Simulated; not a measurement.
Pd14+, configuration [Ar] 3d9 4s2 4p2 5p1 (not the ground configuration). Method: scalar-relativistic Kohn-Sham, PBE, spin-polarised, spherical densities, finite nucleus; open shells are filled with parallel spins first (spin-orbit coupling, left out, can overturn this in heavy ions); Fermi nuclear charge, rms radius 4.5318 fm; computed with a radial shooting solver on a logarithmic mesh with Libxc functionals.

Unscreened Slater integrals over Kohn-Sham orbitals (cm^-1). They are taken over the spin-up orbitals. Empty in this configuration: 4d.

F0(5p,5p): 124670
F2(5p,5p): 66422
F0(5p,4p): 150560
F2(5p,4p): 53514
G0(5p,4p): 11543
G2(5p,4p): 15499
F0(5p,4s): 151730
G1(5p,4s): 15293
F0(5p,3d): 171240
F2(5p,3d): 28115
G1(5p,3d): 8030.8
G3(5p,3d): 8421.6
F0(5p,4d): 148770
F2(5p,4d): 55344
G1(5p,4d): 16185
G3(5p,4d): 16748
F0(4p,4p): 229090
F2(4p,4p): 121240
F0(4p,4s): 233480
G1(4p,4s): 159710
F0(4p,3d): 291780
F2(4p,3d): 78680
G1(4p,3d): 26036
G3(4p,3d): 25778
F0(4p,4d): 222400
F2(4p,4d): 115550
G1(4p,4d): 146300
G3(4p,4d): 92765
F0(4s,4s): 238260
F0(4s,3d): 300250
G2(4s,3d): 27342
F0(4s,4d): 226390
G2(4s,4d): 114150
F0(3d,3d): 575710
F2(3d,3d): 288210
F4(3d,3d): 184180
F0(3d,4d): 281540
F2(3d,4d): 74111
F4(3d,4d): 35996
G0(3d,4d): 25062
G2(3d,4d): 30196
G4(3d,4d): 23317
F0(4d,4d): 216600
F2(4d,4d): 111800
F4(4d,4d): 75998

Derived for the open shells (J is the average intra-shell exchange parameter used in DFT+U). 3d: Racah B = F2/49 - 5 F4/441 = 3794 cm^-1, C = 35 F4/441 = 14620 cm^-1, C/B = 3.85, F4/F2 = 0.639, J = (F2 + F4)/14 = 33740 cm^-1. 4p: J = F2/5 = 24250 cm^-1. 5p: J = F2/5 = 13280 cm^-1.

The calculation behind this took 0.21 s on one thread (processor not recorded).
